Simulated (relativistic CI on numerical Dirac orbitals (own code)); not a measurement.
**Energy levels of Fm93+**

Calculated at this level of theory: Dirac-Coulomb-Breit CI, orbitals from a KLI potential per configuration, model QED, unscaled Slater integrals (own radial code, finite nucleus).

CI space (outside the closed core 1s2): 2s2.2p3, 2s.2p4, 2p5, 2s2.2p2.3s, 2s2.2p2.3p, 2s2.2p2.3d, 2p4.3s, 2p4.3p, 2p4.3d, 2s.2p3.3s, 2s.2p3.3p, 2s.2p3.3d, 2s2.2p2.4s, 2s2.2p2.4p, 2s2.2p2.4d, 2s2.2p2.4f, 2s2.2p.3s2, 2s2.2p.3s.3p, 2s2.2p.3s.3d, 2s2.2p2.5s, 2s2.2p.3p2, 2s2.2p2.5p, 2s2.2p2.5d, 2s2.2p2.5f, 2s2.2p2.5g, 2s2.2p.3p.3d, 2s.2p3.4s, 2s.2p2.3s2, 2s2.2p.3d2, 2s.2p3.4p, 2s.2p3.4d, 2s.2p3.4f, 2s.2p2.3s.3p, 2s.2p2.3s.3d, 2s.2p2.3p2, 2s.2p2.3p.3d. Levels of other configurations are missing.

The lowest level is 2s2.2p3 2P°_3/2, with 50 % of that term; Hund's rules for 2s2.2p3 give 4S° with J = 3/2, of which the calculation keeps J, while another term leads.

```csv
No.,Configuration,Term,J,E (Ry),%,Landé g,jj configuration (%)
1,2s2.2p3,2P°,3/2,0.00,50,1.270,2p3/2 (100)
2,2s2.2p3,4S°,3/2,442.74,56,1.406,2p1/2 2p3/2^2 (100)
3,2s2.2p3,2D°,5/2,444.08,100,1.125,2p1/2 2p3/2^2 (100)
4,2s2.2p3,2P°,1/2,450.83,100,0.562,2p1/2 2p3/2^2 (100)
5,2s.2p4(3P),4P,5/2,485.24,68,1.397,2s 2p3/2^2 (100)
6,2s.2p4(1S),2S,1/2,497.61,66,1.912,2s 2p3/2^2 (100)
7,2s.2p4(3P),2P,3/2,497.76,54,1.139,2s 2p3/2^2 (100)
8,2s2.2p3,2P°,3/2,895.83,50,1.261,2p3/2^3 (99)
9,2s.2p4(3P),4P,3/2,932.08,87,1.566,2s 2p1/2 2p3/2^3 (100)
10,2s.2p4(1D),2D,5/2,935.17,68,1.247,2s 2p1/2 2p3/2^3 (100)
11,2s.2p4(3P),2P,1/2,944.03,66,1.301,2s 2p1/2 2p3/2^3 (100)
12,2s.2p4(1D),2D,3/2,944.10,57,0.956,2s 2p1/2 2p3/2^3 (100)
13,2p5,2P°,3/2,991.05,99,1.266,2p3/2^3 (99)
14,2p2(3P).3s,4P,1/2,1154.78,45,1.962,2p1/2^2 3s (100)
15,2p2(1S).3p,2P°,1/2,1167.64,48,0.623,2p1/2^2 3p1/2 (100)
16,2p2(1S).3p,2P°,3/2,1299.45,36,1.305,2p1/2^2 3p3/2 (100)
17,2p2(1S).3d,2D,3/2,1308.55,44,0.770,2p1/2^2 3d3/2 (100)
18,2p2(1S).3d,2D,5/2,1338.44,38,1.173,2p1/2^2 3d5/2 (100)
19,2s.2p4(3P),4P,1/2,1390.88,43,1.874,2s 2p3/2^4 (100)
20,2p5,2P°,1/2,1438.17,100,0.562,2p1/2 2p3/2^4 (100)
21,2p2(3P).3s,4P,3/2,1600.37,88,1.624,2p1/2 2p3/2 3s (100)
22,2p2(3P).3s,2P,1/2,1601.50,67,1.267,2p1/2 2p3/2 3s (100)
23,2p2(1D).3s,2D,5/2,1601.50,66,1.265,2p1/2 2p3/2 3s (100)
24,2p2(1D).3s,2D,3/2,1602.42,64,0.907,2p1/2 2p3/2 3s (100)
25,2p2(3P).3p,4P°,1/2,1612.81,50,1.709,2p1/2 2p3/2 3p1/2 (100)
26,2p2(3P).3p,4D°,3/2,1613.14,53,1.089,2p1/2 2p3/2 3p1/2 (100)
27,2p2(1D).3p,2F°,5/2,1613.79,51,1.000,2p1/2 2p3/2 3p1/2 (100)
28,2p2(1D).3p,2P°,3/2,1620.12,43,1.265,2p1/2 2p3/2 3p1/2 (99)
29,2s.2p3(2P°)<3P°>.3s,4P°,5/2,1638.56,49,1.538,2s 2p3/2 3s (100)
30,2s.2p3(2P°)<3P°>.3s,2P°,3/2,1642.13,35,1.369,2s 2p3/2 3s (99)
31,2s.2p3(2P°)<1P°>.3s,2P°,1/2,1649.73,44,0.812,2s 2p3/2 3s (100)
32,2s.2p3(2P°)<1P°>.3s,2P°,3/2,1651.14,41,1.345,2s 2p3/2 3s (100)
33,2s.2p3(2P°)<3P°>.3p,2D,5/2,1652.29,27,1.273,2s 2p3/2 3p1/2 (100)
34,2s.2p3(2P°)<3P°>.3p,4P,3/2,1652.56,30,1.596,2s 2p3/2 3p1/2 (100)
35,2s.2p3(2P°)<1P°>.3p,2P,1/2,1662.47,37,1.255,2s 2p3/2 3p1/2 (100)
36,2s.2p3(2P°)<1P°>.3p,2D,3/2,1662.55,36,0.940,2s 2p3/2 3p1/2 (100)
37,2p2(3P).4s,4P,1/2,1698.06,45,1.979,2p1/2^2 4s (100)
38,2p2(1S).4p,2P°,1/2,1703.27,48,0.643,2p1/2^2 4p1/2 (100)
39,2p2(3P).3p,4D°,5/2,1743.86,51,1.387,2p1/2 2p3/2 3p3/2 (100)
40,2p2(1D).3p,2P°,1/2,1744.20,38,1.538,2p1/2 2p3/2 3p3/2 (100)
41,2p2(3P).3p,2D°,3/2,1744.51,52,1.061,2p1/2 2p3/2 3p3/2 (100)
42,2p2(1D).3p,2F°,7/2,1744.69,66,1.183,2p1/2 2p3/2 3p3/2 (100)
43,2p2(3P).3p,4S°,3/2,1747.57,35,1.414,2p1/2 2p3/2 3p3/2 (100)
44,2p2(1D).3p,2D°,5/2,1748.09,68,1.141,2p1/2 2p3/2 3p3/2 (100)
45,2p2(1D).3p,2P°,1/2,1751.03,88,0.561,2p1/2 2p3/2 3p3/2 (100)
46,2p2(3P).3d,4F,5/2,1754.61,50,0.925,2p1/2 2p3/2 3d3/2 (100)
47,2p2(3P).3d,4F,3/2,1754.77,43,0.909,2p1/2 2p3/2 3d3/2 (100)
48,2p2(3P).3d,4D,1/2,1755.73,76,0.301,2p1/2 2p3/2 3d3/2 (100)
49,2p2(1D).3d,2G,7/2,1755.75,58,0.959,2p1/2 2p3/2 3d3/2 (100)
50,2p2(3P).3d,2D,5/2,1757.12,38,1.088,2p1/2 2p3/2 3d3/2 (99)
51,2p2(1S).4p,2P°,3/2,1757.52,36,1.317,2p1/2^2 4p3/2 (100)
52,2p2(1D).3d,2D,3/2,1757.61,48,1.062,2p1/2 2p3/2 3d3/2 (100)
53,2p2(1D).3d,2P,1/2,1758.84,40,1.446,2p1/2 2p3/2 3d3/2 (100)
54,2p2(1S).4d,2D,3/2,1760.99,44,0.784,2p1/2^2 4d3/2 (100)
55,2p2(1S).4d,2D,5/2,1773.77,37,1.185,2p1/2^2 4d5/2 (99)
56,2p2(1S).4f,2F°,5/2,1775.15,43,0.842,2p1/2^2 4f5/2 (100)
57,2p2(1S).4f,2F°,7/2,1780.90,38,1.128,2p1/2^2 4f7/2 (100)
58,2s.2p3(2P°)<3P°>.3p,4D,7/2,1781.40,36,1.347,2s 2p3/2 3p3/2 (69)
59,2s.2p3(2P°)<3P°>.3p,2P,3/2,1783.22,28,1.440,2s 2p3/2 3p3/2 (85)
60,2p2(3P).3d,4D,7/2,1783.79,31,1.305,2p1/2 2p3/2 3d5/2 (70)
61,2p2(1D).3d,2G,9/2,1784.12,66,1.137,2p1/2 2p3/2 3d5/2 (100)
62,2p2(3P).3d,2F,5/2,1784.91,40,1.145,2p1/2 2p3/2 3d5/2 (89)
63,2p2(3P).3d,2P,3/2,1784.98,38,1.305,2p1/2 2p3/2 3d5/2 (86)
64,2p2(1D).3d,2D,5/2,1785.01,27,1.283,2s 2p3/2 3p3/2 (60)
65,2s.2p3(2P°)<3P°>.3p,2P,1/2,1786.19,42,1.300,2s 2p3/2 3p3/2 (100)
66,2p2(1D).3d,2D,5/2,1786.76,32,1.282,2p1/2 2p3/2 3d5/2 (69)
67,2p2(1D).3d,2F,7/2,1786.85,72,1.109,2p1/2 2p3/2 3d5/2 (99)
68,2p2(3P).3d,2D,3/2,1788.11,58,0.934,2p1/2 2p3/2 3d5/2 (99)
69,2p2(3P).3d,2P,1/2,1788.33,53,1.286,2p1/2 2p3/2 3d5/2 (98)
70,2s.2p3(2P°)<3P°>.3d,4D°,5/2,1792.86,29,1.190,2s 2p3/2 3d3/2 (100)
```

Energies count from the lowest computed level; ° marks odd parity. Percentages are summed over parent terms; the parents shown are those of the largest component, closed shells are left out there, and <> holds an intermediate term. Filled j subshells are mostly left out of the jj labels.

The mean weight of the leading LS term, summed over parents, in these 70 levels is 52 %, and that of the leading jj configuration (from the same eigenvectors) 97 %, so jj coupling describes them better and the LS labels are nominal.

At this charge energies of transitions that change n are usually good to better than 1 %, and those within a shell (Δn = 0) to a few per cent.

LS names give the leading component of a level, which can be under half, so a name can repeat, a term be missing and a line seem to break the LS rules.

Run time: the calculation behind this took 2.8 s (wall time) on one thread (processor not recorded).
